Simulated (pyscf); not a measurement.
**Hydrogen shift: C₃H₅ (SMILES [CH]1CC1) [doublet] → C₃H₅ (SMILES [CH]1CC1) [doublet]**

Gas phase, doublet surface, charge 0. Bonds broken: C1–H5. Bonds formed: C2–H5. Structures and frequencies: ωB97X-D3(BJ)/def2-SVP in PySCF. MP2 and CC: frozen core, UHF for open shells. ΔMP2 is the change of the MP2 total energy from the triple- to the quadruple-zeta basis.

Transition state (Å):

```xyz
8

C     -0.5318     0.2824    -0.4587
C      0.5212    -0.2425     0.4173
C     -0.9078    -0.5399     0.7287
H     -0.7656     1.2955    -0.7953
H      0.4155    -0.5056    -0.8415
H      1.3375     0.2471     0.9541
H     -1.3250    -1.5492     0.6254
H     -1.3226     0.0306     1.5691
```

One imaginary mode, 1921i cm⁻¹; descent along it reached the two sides named.

```tsv
bond	change	reactant side (Å)	saddle	product side
C1–H5	breaks	1.098	1.290	2.219
C2–H5	forms	2.219	1.290	1.098
```

Electronic energies relative to the reactant's lowest minimum found (eV):

| level | barrier | reaction energy | reverse barrier |
|---|---|---|---|
| ωB97X-D3(BJ)/def2-TZVP | 2.08 | 0.00 | 2.08 |
| PBE/def2-TZVP | 1.89 | 0.00 | 1.89 |
| r²SCAN/def2-TZVP | 2.06 | 0.00 | 2.06 |
| B3LYP-D3(BJ)/def2-TZVP | 2.08 | 0.00 | 2.08 |
| PBE0-D3(BJ)/def2-TZVP | 2.02 | 0.00 | 2.02 |
| M06-2X/def2-TZVP | 2.08 | 0.00 | 2.08 |
| ωB97M-D3(BJ)/def2-TZVP | 2.06 | 0.00 | 2.06 |
| HF/def2-TZVP | 2.59 | 0.00 | 2.59 |
| MP2/def2-QZVPP | 2.04 | 0.00 | 2.04 |
| CCSD/def2-TZVPP | 2.17 | 0.00 | 2.17 |
| CCSD(T)/def2-TZVPP | 2.09 | 0.00 | 2.09 |
| CCSD(T)/def2-TZVPP + ΔMP2(QZVPP) | 2.07 | 0.00 | 2.07 |

With CCSD(T)/def2-TZVPP + ΔMP2(QZVPP) energies and thermal terms (ideal gas, 1 atm, RRHO with modes under 100 cm⁻¹ raised to 100, one conformer, R ln 2 for rigid chiral ones), in eV:

```csv
T (K),ΔH‡,ΔG‡,ΔH,ΔG
298,1.95,1.95,0.00,0.00
600,1.94,1.96,0.00,0.00
900,1.93,1.97,0.00,0.00
1200,1.91,1.99,0.00,0.00
```

The same reactants have a lower exit, to •H₂C–CH=CH₂ (barrier +1.10 eV at ωB97M-D3(BJ), against +2.06 eV here). cyclic C₃H₅ (SMILES [CH]1CC1) [doublet] lies 1.22 eV over its isomer •H₂C–CH=CH₂, and others may lie lower still (electronic energy, ωB97M-D3(BJ)). One saddle was located; it need not be the lowest between these sides. The CCSD(T) − MP2 part came from the unnamed code, without density fitting, on the same reference.
